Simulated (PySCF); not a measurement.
Someone meant to run frozen-core DF-MP2/def2-SVP with PySCF on C4H4N (SMILES [c-]1ccc[nH]1), charge -1, singlet, geometry from GFN2-xTB.

The PySCF input:
```python
from pyscf import gto, scf, mp

mol = gto.Mole()
mol.atom = '''
    H    -0.00206189    0.03049081    2.12624397
    N    -0.00126690    0.06226066    1.11454632
    C    -0.00536836    1.24878006    0.38025704
    C     0.00402321   -1.07819475    0.34249460
    C    -0.00216324    0.74976132   -0.93377641
    C     0.00353821   -0.66177312   -0.96168226
    H     0.00762357   -2.07251365    0.77880786
    H    -0.00381748    1.36563644   -1.83533637
    H     0.00694517   -1.31087927   -1.83529748
'''
mol.basis = 'def2-svp'
mol.charge = -1
mol.verbose = 4
mol.build()

mf = scf.RHF(mol)
mf = mf.density_fit(auxbasis='def2-universal-jkfit')
mf.kernel()

pt = mp.MP2(mf)
pt.kernel(5)
print('E(MP2) = %.10f' % pt.e_tot)
```

Output, abridged:

```
PySCF version 2.14.0

[INPUT] verbose = 4
[INPUT] num. atoms = 9
[INPUT] num. electrons = 36
[INPUT] charge = -1
[INPUT] spin (= nelec alpha-beta = 2S) = 0
[INPUT] symmetry False subgroup None
[INPUT] Mole.unit = angstrom
[INPUT] Symbol           X                Y                Z      unit          X                Y                Z       unit  Magmom
[INPUT]  1 H     -0.002061890000   0.030490810000   2.126243970000 AA   -0.003896407399   0.057619280216   4.018018777308 Bohr   0.0
[INPUT]  2 N     -0.001266900000   0.062260660000   1.114546320000 AA   -0.002394094027   0.117655595735   2.106187297942 Bohr   0.0
[INPUT]  3 C     -0.005368360000   1.248780060000   0.380257040000 AA   -0.010144730138   2.359852303218   0.718581662538 Bohr   0.0
[INPUT]  4 C      0.004023210000  -1.078194750000   0.342494600000 AA    0.007602765042  -2.037492786444   0.647220993142 Bohr   0.0
[INPUT]  5 C     -0.002163240000   0.749761320000  -0.933776410000 AA   -0.004087931142   1.416843553592  -1.764581676480 Bohr   0.0
[INPUT]  6 C      0.003538210000  -0.661773120000  -0.961682260000 AA    0.006686247871  -1.250569953399  -1.817316090253 Bohr   0.0
[INPUT]  7 H      0.007623570000  -2.072513650000   0.778807860000 AA    0.014406459391  -3.916483187923   1.471733559059 Bohr   0.0
[INPUT]  8 H     -0.003817480000   1.365636440000  -1.835336370000 AA   -0.007213991686   2.580678857326  -3.468283085753 Bohr   0.0
[INPUT]  9 H      0.006945170000  -1.310879270000  -1.835297480000 AA    0.013124469189  -2.477202802670  -3.468209594304 Bohr   0.0

nuclear repulsion = 151.68476757258
number of shells = 42
number of NR pGTOs = 148
number of NR cGTOs = 90
basis = def2-svp
ecp = {}

******** <class 'pyscf.df.df_jk.DFRHF'> ********
method = DFRHF
initial guess = minao
damping factor = 0
level_shift factor = 0
DIIS = <class 'pyscf.scf.diis.CDIIS'>
diis_start_cycle = 1
diis_space = 8
diis_damp = 0
SCF conv_tol = 1e-09
SCF conv_tol_grad = None
SCF max_cycles = 50
direct_scf = False
Set gradient conv threshold to 3.16228e-05
Initial guess from minao.
******** <class 'pyscf.df.df.DF'> ********
auxbasis = def2-universal-jkfit
init E= -209.283953627907
  HOMO = -0.177474915329471  LUMO = 0.107683294687351  gap/eV = 7.75955
cycle= 1 E= -207.910351134101  delta_E= 1.37  |g|= 0.469  |ddm|= 3.43
  HOMO = -0.0118124514255706  LUMO = 0.331533919545396  gap/eV = 9.34293
cycle= 2 E= -207.974555936451  delta_E= -0.0642  |g|= 0.234  |ddm|= 0.922
  HOMO = -0.0572002240653449  LUMO = 0.35359065018379  gap/eV = 11.17819
cycle= 3 E= -207.988990288301  delta_E= -0.0144  |g|= 0.0707  |ddm|= 0.471
  HOMO = -0.0581221139568751  LUMO = 0.352510057053102  gap/eV = 11.17387
cycle= 4 E= -207.991049131205  delta_E= -0.00206  |g|= 0.0182  |ddm|= 0.157
  HOMO = -0.0546378747891021  LUMO = 0.353632525334064  gap/eV = 11.10960
cycle= 5 E= -207.991203258765  delta_E= -0.000154  |g|= 0.00711  |ddm|= 0.0441
  HOMO = -0.055119077262753  LUMO = 0.353384003345793  gap/eV = 11.11594
cycle= 6 E= -207.991250833008  delta_E= -4.76e-05  |g|= 0.00338  |ddm|= 0.0308
  HOMO = -0.0552566411489304  LUMO = 0.353641511640677  gap/eV = 11.12669
cycle= 7 E= -207.99126184481  delta_E= -1.1e-05  |g|= 0.00149  |ddm|= 0.0127
  HOMO = -0.0552299278884272  LUMO = 0.353729952161641  gap/eV = 11.12837
cycle= 8 E= -207.991263670231  delta_E= -1.83e-06  |g|= 0.000343  |ddm|= 0.00562
  HOMO = -0.0552592396245331  LUMO = 0.353735551376479  gap/eV = 11.12932
cycle= 9 E= -207.99126378073  delta_E= -1.1e-07  |g|= 7.96e-05  |ddm|= 0.0015
  HOMO = -0.0552611055988592  LUMO = 0.353739493814328  gap/eV = 11.12947
cycle= 10 E= -207.99126378616  delta_E= -5.43e-09  |g|= 3.32e-05  |ddm|= 0.000312
  HOMO = -0.0552636649263389  LUMO = 0.353739223973842  gap/eV = 11.12954
cycle= 11 E= -207.99126378677  delta_E= -6.1e-10  |g|= 1.13e-05  |ddm|= 0.000107
  HOMO = -0.0552627360557869  LUMO = 0.353739533399438  gap/eV = 11.12952
Extra cycle  E= -207.991263786872  delta_E= -1.02e-10  |g|= 6.78e-06  |ddm|= 2.53e-05
converged SCF energy = -207.991263786872

******** <class 'pyscf.mp.dfmp2.DFRMP2'> ********
nocc = 18, nmo = 90
E(DFRMP2) = -208.700417001055  E_corr = -0.709153214183286
E(SCS-DFRMP2) = -208.679079777829  E_corr = -0.687815990957213
E_corr(same-spin) = -0.188270614687766
E_corr(oppo-spin) = -0.52088259949552
E(MP2) = -208.7004170011
```

**Question.** What went wrong, and how is it mended?

**Answer.** The core count was passed to kernel() in place of the constructor. The run ends without an error, but no orbital is frozen (nocc = 18), so it gives the all-electron energy: -208.70042 Eh against -208.68634 Eh for the correct input (-8.84 kcal/mol). Signs: MP2 correlation energy -0.7092 Eh in place of -0.6951 Eh. Mend: mp.MP2(mf, frozen=5).
```diff
-pt = mp.MP2(mf)
-pt.kernel(5)
+pt = mp.MP2(mf, frozen=5)
+pt.kernel()
 print('E(MP2) = %.10f' % pt.e_tot)
```
